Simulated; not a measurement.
**Ligand exchange: InH2(CH3) + C3H8S → InH2(SH) + C4H10**

Species: InH2(CH3), singlet; C3H8S (2-propanethiol) `CC(C)S`, singlet; InH2(SH), singlet; C4H10 (isobutane) `CC(C)C`, singlet. The partners trade CH3 for SH: In–CH3 and C–SH bonds give way to In–SH and C–CH3.

Shapes, held fixed at every level: PBE0-D4/def2-TZVP. Flexible molecules stand in one conformer, not always the lowest. Programs: an electronic-structure code. Electronic energies: no zero-point or thermal term.

```
              level                    kind  ΔE (kJ/mol)  less CCSD(T)/def2-TZVPP
        HF/def2-SVP            Hartree–Fock       -151.3                    -22.8
      HF/def2-TZVPP            Hartree–Fock       -143.2                    -14.7
   SPW92/def2-TZVPP                     LDA       -130.2                     -1.7
BHLYP-D4/def2-TZVPP           global hybrid       -135.8                     -7.3
 wB97M-V/def2-TZVPP  range-separated hybrid       -128.3                     +0.2
     MP2/def2-TZVPP     perturbation theory       -127.5                     +1.0
      CCSD/def2-SVP   coupled cluster or CI       -141.9                    -13.4
 CCSD(T)/def2-TZVPP   coupled cluster or CI       -128.5                      0.0
```

The highest level, CCSD(T)/def2-TZVPP, gives ΔE = -128.5 kJ/mol; the levels span -151.3 to -127.5. The column of differences is taken from that level and isn't an error. No measured value is set beside it here. For atoms past krypton def2 sets carry core potentials with scalar relativity. Correlated rows may include outer-core shells of In, which these sets cover unevenly.

Cost: 23 timed runs behind this (inputs of 5 to 14 atoms) took 0.85 to 93 s of wall time each (median 3 s), on 2 to 4 threads of Intel Xeon 6975P-C (where recorded). Among them: BHLYP-D4/def2-TZVPP single point (4 runs), 1.5 to 3 s each; PBE0-D4/def2-TZVP vibrational analysis (3 runs), 27 to 93 s each. Each time covers all that its run computed. Some hosts were shared, so the times are rough. The program was a development build.
